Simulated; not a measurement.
A set of 12 reactions (group exchange), with CCSD(T)/CBS values in kJ/mol:

| reaction | ΔE |
| --- | --- |
| `B[CH2][SnH2][Cl]` + CH₄ → `B[CH2][SnH2][CH3]` + HCl | 111.6 |
| `O=C[TeH]` + `[AlH2][CH2][SiH3]` → `[SiH3][CH2][AlH][TeH]` + `C=O` | -136.1 |
| `CB([SiH3])BS` + `OC=S` → `S=CBS` + `CB(O)[SiH3]` | -182.6 |
| `CO[SiH2][SeH]` + `C[SiH3]` → `[SiH3]C[SiH2][SeH]` + CH₃OH | 84.0 |
| `[CH3][GaH][Cl]` + `CCCCl` → `[CH3][Ga]([Cl])[Cl]` + `CCC` | -180.8 |
| `BC=S` + `CCSCS` → `S=CBS` + `CCSC` | -142.3 |
| `[SiH3][O][AlH][Br]` + `CC/C=C\Br` → `C[CH2][AlH][Br]` + `[SiH3]O/C=C\Br` | 219.3 |
| `C[Si](C)(O)[SiH3]` + `CC(Cl)(Cl)Cl` → `C[Si](C)(O)Cl` + `CC([SiH3])(Cl)Cl` | -196.9 |
| `C[SiH](F)C#N` + GeH₄ → `C[SiH]([GeH3])C#N` + H–F | 116.6 |
| `N=CC[SiH3]` + `O[SiH2]F` → `O[SiH](F)[SiH3]` + `CC=N` | 6.6 |
| `CO[CH2][AlH][OH]` + CH₄ → `CO[CH2][AlH][CH3]` + H₂O | 146.4 |
| `C[SiH](O)Cl` + `OC1([SiH3])CC1` → `C[Si](O)([SiH3])Cl` + `OC1CC1` | -1.7 |

Computed with an electronic-structure code on PBE0-D4/def2-TZVP structures; ΔE is electronic, products minus reactants. CBS: MP2 limit from def2 TZ/QZ plus the TZ coupled-cluster correction, frozen cores. This one scheme is used for every species. Double bonds are as drawn, so ΔE can hold a change between cis and trans. DFT in def2-TZVPP. B3LYP here is the variant with VWN-RPA as its local correlation; programs differ in this. Elements past krypton have def2 core potentials. For Br, Ga, Ge, Se, Sn, Te outer-core shells are correlated without core-valence functions, which leaves a few kJ/mol of doubt a bond. Scalar relativity is left out up to krypton. One conformer a species, not always the lowest. Close contacts that the SMILES don't draw, and that count in the energies: S···B 2.17 Å in `BC=S`.

(1) Give the mean, mean absolute and largest difference (level minus CCSD(T)/CBS, kJ/mol) for: PBE-D4, r2SCAN-D4, PBE0-D4, B3LYP-D4, ωB97X-V, B2PLYP, PBE, PBE0, HF/def2-TZVPP, SCS-MP2/def2-TZVPP, SCS-MP2/def2-QZVPP, HF/CBS(def2), MP2/CBS(def2), CCSD/CBS(def2). (An estimate is asked.)

The largest T1 diagnostic in the set is 0.021, for `BC=S` (customary mark 0.02).

CCSD(T)/CBS is a level of theory with its own doubt, and the functionals carry their triple-zeta basis error, so these figures describe this set and don't rank the functionals.

Results:

(1) The calculation gave: 
| level | mean | mean absolute | largest |
| --- | --- | --- | --- |
| PBE-D4 | 0.7 | 14.0 | -26.1 |
| r2SCAN-D4 | 4.2 | 7.9 | 22.0 |
| PBE0-D4 | -1.1 | 9.2 | 20.8 |
| B3LYP-D4 | 3.1 | 6.8 | 16.5 |
| ωB97X-V | 2.6 | 5.8 | 15.9 |
| B2PLYP | 4.0 | 5.5 | 12.6 |
| PBE | 2.0 | 13.3 | 27.1 |
| PBE0 | 0.2 | 8.5 | 20.2 |
| HF/def2-TZVPP | 5.3 | 14.4 | 36.0 |
| SCS-MP2/def2-TZVPP | 2.4 | 4.9 | 10.7 |
| SCS-MP2/def2-QZVPP | 2.7 | 4.9 | 10.7 |
| HF/CBS(def2) | 6.4 | 14.9 | 39.4 |
| MP2/CBS(def2) | 0.5 | 4.1 | -8.9 |
| CCSD/CBS(def2) | 0.1 | 2.2 | 4.4 |

Wall times of runs on species here (2 to 15 atoms): PBE-D4/def2-TZVPP single point (46 runs), 0.2 to 9.5 s each on 2 to 4 threads, plus one NVIDIA H100 GPU for one of the runs; r2SCAN-D4/def2-TZVPP single point (46 runs), 0.45 to 18 s each on 2 to 4 threads, plus one NVIDIA H100 GPU for one of the runs; wB97X-V/def2-TZVPP single point (46 runs), 0.4 to 12 s each on 2 to 4 threads, plus one NVIDIA H100 GPU for one of the runs; CCSD(T)/def2-QZVPP single point (10 runs), 0.75 s to 3.9 min each on 2 threads, plus one NVIDIA H100 GPU for one of the runs; MP2/def2-QZVPP single point (35 runs), 6.5 to 52 s each on 2 to 4 threads, plus one NVIDIA H100 GPU for one of the runs; PBE0-D4/def2-TZVP vibrational analysis (37 runs), 0.8 s to 5.5 min each on 2 to 4 threads. They ran on various AMD EPYC, Arm Neoverse and Intel Xeon processors (where recorded). Some hosts and some GPUs were shared with other jobs. The program was a development build.
